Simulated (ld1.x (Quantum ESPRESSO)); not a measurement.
## How hard is this Po (Z = 84) ultrasoft potential?

```json
{"Element": "Po", "Generator": "ld1.x (Quantum ESPRESSO) 7.5", "Type": "ultrasoft", "Functional": "PBE", "Relativity": "fully relativistic", "Frozen core": "[Xe] 4f14", "Valence charge": "16", "Reference configuration": "5d10 6s2 6p2 (charge +2)", "Partial waves": "6s (bound): rcut 1.70, rcutus 1.95 bohr; 6s channel at -0.05 Ry: rcut 1.70, rcutus 1.95 bohr; 6p (bound): rcut 2.00, rcutus 2.30 bohr; 6p channel at 0.65 Ry: rcut 2.00, rcutus 2.30 bohr; 5d (bound): rcut 1.00, rcutus 1.15 bohr; 5d channel at -1.1 Ry: rcut 1.00, rcutus 1.15 bohr", "Local potential": "all-electron potential smoothed inside 1.40 bohr (lloc = -1)", "Core correction": "none", "Augmentation charge": "PSQ, radius 0.75 bohr"}
```

Open shells are filled in proportion to 2j + 1 (rel_dist='average').

The pseudo-atom Hamiltonian at the reference potential is diagonalised in spherical Bessel functions j_l(qr) that vanish at 20 bohr, with q² up to the cutoff. All-electron valence levels (Ry): 6s -2.4902, 6p1/2 -1.7281, 6p3/2 -1.4914, 5d3/2 -3.9256, 5d5/2 -3.6709.

Task: How do the lowest levels (Ry) of each channel move with the cutoff, and are there ghosts?

Result:

```tsv
cutoff (Ry)	s #1	s #2	s #3	p1/2 #1	p1/2 #2	p1/2 #3	p3/2 #1	p3/2 #2	d3/2 #1	d5/2 #1	d5/2 #2	f #1	Σ f·Δε (mRy)
8	-2.4864	-0.7824	-0.3523	-1.7252	-0.5884	-0.2842	-1.4912	-0.5366	-1.5600	-1.5514	-0.4776	-0.3514	22190.6
21	-10.4580	-2.4901	-0.7802	-1.7281	-0.5887	-0.2843	-1.4914	-0.5368	-2.9485	-2.8499	-0.6192	-0.3686	8836.5
40	-14.4703	-2.4902	-0.7803	-1.7281	-1.2631	-0.5884	-3.1765	-1.4914	-3.7547	-3.5348	-0.6788	-0.3771	1501.6
70	-14.8032	-2.4903	-0.7803	-2.1165	-1.7281	-0.5886	-3.8779	-1.4914	-3.9216	-3.6675	-0.6895	-0.3787	38.1
110	-14.8129	-2.4903	-0.7803	-2.1488	-1.7281	-0.5886	-3.9025	-1.4914	-3.9252	-3.6705	-0.6897	-0.3787	5.5
200	-14.8130	-2.4903	-0.7803	-2.1492	-1.7281	-0.5886	-3.9028	-1.4914	-3.9257	-3.6710	-0.6897	-0.3787	0.6
400	-14.8130	-2.4903	-0.7803	-2.1492	-1.7281	-0.5886	-3.9028	-1.4914	-3.9258	-3.6710	-0.6897	-0.3787	0.0
```

Result: ghost states, extra bound levels that the all-electron valence spectrum of the same l lacks: s at -201.5 eV, p3/2 at -53.1 eV, p1/2 at -29.2 eV (a true bound ghost makes a file unfit for plane-wave use); 10 mRy is reached at 90 Ry and 1 mRy at 160 Ry.

Test run stopped at test 2 of 7 (negative rho).

Timing: the calculation behind this took 1.9 s of wall time on one thread (processor not recorded).
